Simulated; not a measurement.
All-electron atom: the plutonium ion Pu2+ in [Rn] 5f6 (the NIST ground configuration). Calculated with a radial shooting solver on a logarithmic mesh with Libxc functionals: Dirac Kohn-Sham, PBE, spin-unpolarised, spherical densities, point nucleus; open shells fill j = l - 1/2 first.

Spin-orbit splittings of the eigenvalues, e(l+1/2) - e(l-1/2), with zeta = 2 splitting/(2l+1) and mean radii in bohr:

shell,occ.,splitting (eV),zeta (eV),<r> j=l-1/2,<r> j=l+1/2
2p,6,4265,2843,0.04412,0.05464
3p,6,988.4,658.9,0.1336,0.1525
3d,10,197.9,79.17,0.1313,0.1369
4p,6,260.5,173.7,0.3069,0.3440
4d,10,47.53,19.01,0.3398,0.3508
4f,14,12.62,3.605,0.3380,0.3433
5p,6,63.16,42.10,0.6643,0.7440
5d,10,9.365,3.746,0.8291,0.8574
5f,6,1.017,0.2907,1.377,1.427
6p,6,9.876,6.584,1.593,1.840

Cost: the calculation behind this took 0.21 s of wall time on one thread (processor not recorded).
